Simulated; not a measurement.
CH4MoO3⁺, that is Mo(CH)(OH)3 with one electron fewer. Total charge 1; doublet. Geometry r2SCAN-D4/def2-SVP; atoms count from 1.

Cartesian coordinates in Å:
```
Mo 0.0007 -0.2089 -0.1093
C 0.3713 1.2541 0.8899
H 0.6113 2.1340 1.5021
O 1.4390 -1.2648 0.1862
H 1.9970 -2.0559 0.0786
O -0.2477 0.3615 -1.8261
H -0.2734 1.2197 -2.2859
O -1.6084 -0.8568 0.4624
H -2.2898 -0.5829 1.1021
```

In the def2 sets Mo takes a core potential; there is no spin–orbit coupling. No other spin state of charge 1 was run.

(1) Estimate the Mulliken populations from the PBE0/def2-TZVP orbitals of the program.

(2) Where does the spin sit?

(3) And the Mayer bond orders between bonded heavy atoms (over 0.3)?

Results:

(1) 
```json
{"atom": "Mo1", "charge (e)": "1.57", "spin (α − β)": "0.04", "d electrons": "3.70"}
{"atom": "C2", "charge (e)": "-0.10", "spin (α − β)": "0.79", "d electrons": "–"}
{"atom": "H3", "charge (e)": "0.25", "spin (α − β)": "-0.02", "d electrons": "–"}
{"atom": "O4", "charge (e)": "-0.65", "spin (α − β)": "0.19", "d electrons": "–"}
{"atom": "H5", "charge (e)": "0.41", "spin (α − β)": "0.00", "d electrons": "–"}
{"atom": "O6", "charge (e)": "-0.64", "spin (α − β)": "0.00", "d electrons": "–"}
{"atom": "H7", "charge (e)": "0.40", "spin (α − β)": "0.00", "d electrons": "–"}
{"atom": "O8", "charge (e)": "-0.64", "spin (α − β)": "0.00", "d electrons": "–"}
{"atom": "H9", "charge (e)": "0.40", "spin (α − β)": "0.00", "d electrons": "–"}
```
Mulliken values and Mayer orders depend strongly on the basis.

(2) Summed by element: Mo 0.04, C 0.79, H -0.02, O 0.20, of 1 unpaired in all. Largest on single atoms: C2 0.79, O4 0.19, Mo1 0.04.

(3) Mo1–C2 2.18 (1.81 Å); Mo1–O4 1.13 (1.81 Å); Mo1–O6 1.14 (1.83 Å); Mo1–O8 1.14 (1.83 Å).
